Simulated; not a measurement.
Start from `C[Si](F)(S)S` and change one atom or group to get `C[Si](F)([SiH3])S`.

PBE0-D4/def2-TZVP geometries, multiplicity 1. Each molecule was computed in one conformer, which needn't be the lowest.

```json
{"property": "LUMO energy (B3LYP/def2-TZVPP) / eV", "`C[Si](F)(S)S`": "-0.16"}
{"property": "LUMO energy (ωB97M-V/def2-TZVPP) / eV", "`C[Si](F)(S)S`": "1.90"}
{"property": "HOMO energy (PBE/def2-TZVPP) / eV", "`C[Si](F)(S)S`": "-6.49"}
{"property": "HOMO energy (ωB97M-V/def2-TZVPP) / eV", "`C[Si](F)(S)S`": "-9.96"}
{"property": "size of the dipole moment (ωB97M-V/def2-TZVPP) / D", "`C[Si](F)(S)S`": "1.19"}
{"property": "HOMO–LUMO gap (ωB97M-V/def2-TZVPP) / eV", "`C[Si](F)(S)S`": "11.86"}
```

(1) Give the same properties after the change, and the shifts. (An estimate is asked.)

Results:

(1) Computed: 
```tsv
property	`C[Si](F)([SiH3])S`	shift
LUMO energy (B3LYP/def2-TZVPP) / eV	-0.31	-0.15
LUMO energy (ωB97M-V/def2-TZVPP) / eV	1.64	-0.26
HOMO energy (PBE/def2-TZVPP) / eV	-6.43	0.06
HOMO energy (ωB97M-V/def2-TZVPP) / eV	-9.74	0.22
size of the dipole moment (ωB97M-V/def2-TZVPP) / D	1.28	0.09
HOMO–LUMO gap (ωB97M-V/def2-TZVPP) / eV	11.38	-0.48
```

With PBE0 the HOMO rises by 0.13 eV and the LUMO falls by 0.25 eV, so the gap narrows by about 0.38 eV. PBE moves the HOMO by 0.06 eV and ωB97M-V by 0.22 eV. Dipoles are sizes alone; their direction can turn.

B3LYP here is the variant with VWN-RPA as its local correlation; programs differ in this.

Positive LUMOs are unbound, so they and the gaps depend on the basis.

Wall times of runs on species here (10 to 12 atoms): PBE0-D4/def2-TZVPP single point (2 runs), 3.8 to 4.1 s each; wB97M-V/def2-TZVPP single point (2 runs), 13 to 14 s each; PBE0-D4/def2-TZVP relaxation (2 runs), 38 to 48 s each. They ran on 4 threads of AMD EPYC 7B13 or Arm Neoverse V2. The hosts were shared, so the times are rough. The program was a development build.
